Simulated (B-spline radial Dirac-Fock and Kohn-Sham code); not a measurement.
Calculated with a radial atomic solver, using Dirac-Fock ΔSCF + Breit + QED. Free atoms and ions in their tabulated ground configurations, energies from the vacuum level.

**Question.** Order these levels by binding energy, lowest first.
A. Pu 3p1/2
B. Rf⁺ 3s
C. Dy⁴⁺ 2s
D. Pu²⁺ 3s
E. Yb⁶⁺ 2p1/2
F. Cf⁷⁺ 3p3/2

**Answer.** F (5249.2 eV), A (5560.3 eV), D (5957.8 eV), B (8206.5 eV), C (9115.2 eV), E (10079.4 eV).

**Question.** Order these levels by binding energy, lowest first.
A. Gd⁶⁺ 4s
B. Am⁴⁺ 4f7/2
C. Ce⁷⁺ 4p3/2
D. P⁵⁺ 2s
E. Pa⁴⁺ 4f5/2
F. Ce⁺ 4s

**Answer.** D (277.6 eV), F (313.4 eV), C (324.5 eV), E (413.7 eV), A (486.0 eV), B (502.1 eV).

**Question.** Order these levels by binding energy, lowest first.
A. Tc⁷⁺ 4s
B. Pa²⁺ 5d3/2
C. Er⁺ 4d3/2
D. P 2p3/2
E. Sn²⁺ 4p3/2
F. Po⁶⁺ 5s

**Answer.** B (119.3 eV), E (121.5 eV), D (138.2 eV), A (187.5 eV), C (191.6 eV), F (262.4 eV).

**Question.** Order these levels by binding energy, lowest first.
A. Fr⁺ 4f7/2
B. Db⁵⁺ 6p1/2
C. Sb⁷⁺ 4s
D. Fe⁶⁺ 3p1/2
E. Es³⁺ 5d3/2
F. In⁷⁺ 4p3/2

**Answer.** B (115.3 eV), D (180.0 eV), E (184.0 eV), F (200.2 eV), A (263.6 eV), C (274.3 eV).
